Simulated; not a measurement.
Total energies of Al(NCMe)H3 (C₂H₆AlN) from the program at PBE0-D4/def2-TZVP, gas phase (1 Eh = 27.2114 eV = 2625.5 kJ/mol). The reference geometry is relaxed at r2SCAN-D4/def2-SVP.

| atom | x (Å) | y (Å) | z (Å) |
| --- | --- | --- | --- |
| Al1 | -0.5676 | 0.7398 | 2.2136 |
| N2 | -0.0819 | 0.1195 | 0.3534 |
| C3 | 0.1885 | -0.2377 | -0.7138 |
| C4 | 0.5239 | -0.6839 | -2.0461 |
| H5 | 1.6172 | -0.7305 | -2.1607 |
| H6 | 0.1136 | 0.0165 | -2.7888 |
| H7 | 0.1005 | -1.6840 | -2.2222 |
| H8 | -2.1655 | 0.6610 | 2.1027 |
| H9 | 0.1023 | 2.1965 | 2.1903 |
| H10 | 0.1689 | -0.3972 | 3.0716 |

| state | geometry | energy (Eh) |
| --- | --- | --- |
| charge 0 singlet | reference | -376.76014 |
| charge 1 doublet | reference | -376.41451 |
| free Al atom (doublet) | – | -242.24894 |
| free N atom (quartet) | – | -54.54382 |
| free C atom (triplet) | – | -37.80537 |
| free H atom (doublet) | – | -0.50104 |

Problem. Work out the vertical ionisation energy to the doublet.

Solution. E(charge 1 doublet) − E(charge 0 singlet) = -376.41451 − (-376.76014) = 0.34563 Eh = 9.41 eV. For comparison, −ε of the highest occupied level is 7.14 eV at this level, 2.27 eV less.

Problem. What is the binding energy per atom against free atoms?

Solution. Atoms: 1 × (-242.24894) + 1 × (-54.54382) + 2 × (-37.80537) + 6 × (-0.50104) = -375.40974 Eh. Binding: -375.40974 − (-376.76014) = 1.35040 Eh = 36.75 eV, or 3.67 eV for each of 10 atoms (no zero-point energy, no counterpoise term).

Time and hardware: of two timed runs behind this (PBE0-D4/def2-TZVP single point; inputs of 10 atoms), the shorter needed 2.1 s of wall time and the longer 5.5 s, on 4 threads of Arm Neoverse N1. Launch command: `dft run in.yaml --threads 4 --pin off --events-out ev --progress --plain --max-ram 3916MiB`. The hosts were shared, and the program was a development build.
